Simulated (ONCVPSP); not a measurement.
How hard is this actinium (Ac) ONCV potential?

Ac, optimised norm-conserving Vanderbilt (ONCV), made with ONCVPSP 4.0.1 (PBE, scalar-relativistic). Core [Xe] 4f14 5d10, reference 6s2 6p6 6d1 7s2. Waves: 6s+7s: rc 2.95 bohr, ncon 4, nbas 8, qcut 3.8 1/bohr, 2 projectors; 6p: rc 2.50 bohr, ncon 4, nbas 7, qcut 4.5 1/bohr, 1 projector; 6d: rc 4.00 bohr, ncon 3, nbas 8, qcut 3.6 1/bohr, 2 projectors, debl 1 Ha; f scattering state at 0.11 Ha: rc 3.60 bohr, ncon 4, nbas 7, qcut 2.8 1/bohr, 2 projectors, debl 2.1 Ha. Local part: polynomial inside 1.65 bohr (lpopt 5, dvloc0 0 Ha). Core correction: none.

In the f channel the program set the typed energies aside and used 0.001, 2.101 Ha.

Problem. For each optimised wave give the share of its norm inside rc, the residual kinetic energy above qcut (Ha) and the cutoffs (Ha) for errors of 10, 1, 0.1 and 0.01 mHa per electron.

Solution.

```tsv
wave	norm inside rc	residual KE	10 mHa	1 mHa	0.1 mHa	0.01 mHa
6s	0.986	7.7e-06	1.9	4.0	5.8	7.6
7s	0.148	3.5e-05	1.7	4.7	6.6	13.8
6p	0.810	7.2e-05	3.2	7.8	9.8	21.9
6d	0.684	9.0e-08	2.6	3.7	4.6	5.2
d projector 2	0.330	1.1e-06	3.5	4.7	5.3	6.0
f projector 1	0.866	1.3e-01	13.1	16.6	68.1	not reached
f projector 2	0.196	6.3e-01	19.9	24.7	35.1	57.7
```

The occupied waves need 7.8 Ha and 9.8 Ha for 1 and 0.1 mHa. The cutoffs count occupied waves only; projector 2 of the f channel, the hardest unoccupied one, needs 25 Ha at the loose tolerance. Note: ghosts flagged at negative energy: s at -6.0 eV; GHOST(+) flagged for f at 47.4 eV, f at 260.4 eV. A true bound ghost makes a file unfit for plane-wave use. 1 of 4 tests not solved or not reliable.

Time and hardware: the ONCVPSP run behind this took 6.2 s (wall time) on one thread (processor not recorded).
